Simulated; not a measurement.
Cost and result up the ladder for CrCl hexadecafluorophthalocyanine (CrC₃₂N₈ClF₁₆) (58 atoms). Charge 0, multiplicity 4. Geometry: PBE-D4/def2-SVP.

Cartesian coordinates in Å:
```
F -0.663 -1.730 -7.641
C -0.887 -1.175 -6.451
C -1.931 -0.229 -6.325
F -2.655 0.078 -7.400
C -2.207 0.385 -5.088
F -3.198 1.268 -5.011
C -1.416 0.032 -3.988
C -0.368 -0.918 -4.115
C -0.095 -1.532 -5.344
F 0.875 -2.427 -5.504
C 0.237 -1.048 -2.796
N 1.254 -1.856 -2.538
C 1.797 -1.988 -1.338
N 1.437 -1.336 -0.170
C 2.266 -1.763 0.853
N 2.250 -1.378 2.120
C 1.393 -0.494 2.605
N 0.394 0.179 1.921
C -0.268 1.013 2.806
N -1.281 1.825 2.546
C -1.829 1.952 1.348
N -1.468 1.300 0.181
C -2.297 1.727 -0.843
N -2.277 1.347 -2.111
C -1.424 0.459 -2.595
N -0.426 -0.215 -1.911
C -3.249 2.694 -0.311
C -4.295 3.414 -0.903
F -4.604 3.308 -2.192
C -5.041 4.285 -0.088
F -6.043 4.993 -0.607
C -4.747 4.426 1.288
F -5.481 5.263 2.021
C -3.698 3.699 1.883
F -3.455 3.859 3.181
C -2.954 2.835 1.071
C 0.321 0.865 4.130
C 0.029 1.456 5.366
F -0.944 2.348 5.527
C 0.807 1.083 6.477
F 0.568 1.621 7.672
C 1.850 0.136 6.351
F 2.560 -0.186 7.431
C 2.141 -0.460 5.110
F 3.129 -1.347 5.034
C 1.369 -0.086 4.004
C 3.201 -2.749 0.327
C 4.227 -3.491 0.925
F 4.534 -3.388 2.215
C 4.959 -4.378 0.115
F 5.947 -5.103 0.639
C 4.665 -4.520 -1.261
F 5.385 -5.373 -1.988
C 3.631 -3.777 -1.861
F 3.385 -3.939 -3.157
C 2.906 -2.890 -1.055
Cr 0.139 0.160 -0.046
Cl 1.544 1.770 -0.513
```

The program on 4 threads of AMD EPYC 7R13 on a shared host and a share (37 GiB) of an NVIDIA H100 80GB HBM3. Times are rough, and most runs start from the orbitals of an earlier one. r2SCAN0-D4/def2-SVP serves as the yardstick here, not as an exact answer. Differences are given only for rows in sets of like size (and for xTB, whose basis is part of the method), since another set adds its own error. Binding counts from free atoms at the same level (F doublet, C triplet, N quartet, Cr septet, Cl doublet; other spins of the atoms weren't run), without zero-point energy or a counterpoise term.

The 6-31G sets use Cartesian d functions. B3LYP takes the VWN-RPA correlation. Single mean-field runs in 6-31G, def2-SVP are fitted with def2-universal-jkfit.

Run but left out: HF/6-31G (⟨S²⟩ 8.06, where a pure state has 3.75).

| level | functions | wall time | binding energy per atom (eV) | difference from r2SCAN0-D4/def2-SVP (eV) |
| --- | --- | --- | --- | --- |
| PBE-D4/def2-SVP | 833 | 13 s | 6.16 | 0.59 |
| B3LYP-D4/6-31G | 546 | 17 s | 5.34 | – |
| r2SCAN-D4/def2-SVP (with forces) | 833 | 20 s | 5.79 | 0.22 |
| B97M-V/def2-SVP | 833 | 23 s | 5.74 | 0.16 |
| PBE0-D4/def2-SVP (with forces) | 833 | 31 s | 5.86 | 0.29 |
| r2SCAN0-D4/def2-SVP | 833 | 41 s | 5.57 | 0.00 |
